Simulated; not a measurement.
Results of a calculation; reference values are marked as such.
All-electron atom: the tungsten ion W24+ in [Kr] 4d10 4f4 (the NIST ground configuration). Code: a radial shooting solver on a logarithmic mesh with Libxc functionals. Model: Dirac Kohn-Sham, PBE, spin-unpolarised, spherical densities, point nucleus; open shells fill j = l - 1/2 first.

Unscreened Slater integrals over Kohn-Sham orbitals (cm^-1). Large and small components are both included. Empty in this configuration: 4f7/2.

integral,value
"F0(4f5/2,4f5/2)",434280
"F2(4f5/2,4f5/2)",226660
"F4(4f5/2,4f5/2)",147050
"F0(4f5/2,4d5/2)",423920
"F2(4f5/2,4d5/2)",212400
"F4(4f5/2,4d5/2)",138190
"G1(4f5/2,4d5/2)",230660
"G3(4f5/2,4d5/2)",154510
"G5(4f5/2,4d5/2)",112160
"F0(4f5/2,4d3/2)",427810
"F2(4f5/2,4d3/2)",214880
"G1(4f5/2,4d3/2)",236560
"G3(4f5/2,4d3/2)",157830
"F0(4f5/2,4p3/2)",427680
"F2(4f5/2,4p3/2)",217050
"G2(4f5/2,4p3/2)",180140
"G4(4f5/2,4p3/2)",129620
"F0(4f5/2,4f7/2)",432650
"F2(4f5/2,4f7/2)",226010
"F4(4f5/2,4f7/2)",146680
"G2(4f5/2,4f7/2)",224840
"G4(4f5/2,4f7/2)",145950
"G6(4f5/2,4f7/2)",106530
"F0(4d5/2,4d5/2)",420010
"F2(4d5/2,4d5/2)",214920
"F4(4d5/2,4d5/2)",145510
"F0(4d5/2,4d3/2)",423620
"F2(4d5/2,4d3/2)",216420
"G2(4d5/2,4d3/2)",215600
"G4(4d5/2,4d3/2)",145990
"F0(4d5/2,4p3/2)",423220
"F2(4d5/2,4p3/2)",218030
"G1(4d5/2,4p3/2)",273010
"G3(4d5/2,4p3/2)",173740
"F0(4d5/2,4f7/2)",422450
"F2(4d5/2,4f7/2)",212230
"F4(4d5/2,4f7/2)",138250
"G1(4d5/2,4f7/2)",231700
"G3(4d5/2,4f7/2)",155160
"G5(4d5/2,4f7/2)",112620
"F0(4d3/2,4d3/2)",427350
"F2(4d3/2,4d3/2)",218160
"F0(4d3/2,4p3/2)",426860
"F2(4d3/2,4p3/2)",219490
"G1(4d3/2,4p3/2)",272840
"G3(4d3/2,4p3/2)",174000
"F0(4d3/2,4f7/2)",426290
"F2(4d3/2,4f7/2)",214650
"G3(4d3/2,4f7/2)",157560
"G5(4d3/2,4f7/2)",114170
"F0(4p3/2,4p3/2)",427350
"F2(4p3/2,4p3/2)",223640
"F0(4p3/2,4f7/2)",426190
"F2(4p3/2,4f7/2)",216860
"G2(4p3/2,4f7/2)",180800
"G4(4p3/2,4f7/2)",130040
"F0(4f7/2,4f7/2)",431040
"F2(4f7/2,4f7/2)",225390
"F4(4f7/2,4f7/2)",146330
"F6(4f7/2,4f7/2)",106810

Cost: the calculation behind this took 0.18 s (wall time) on one thread of Arm Neoverse N1. The host was shared with other jobs, which can slow a run.
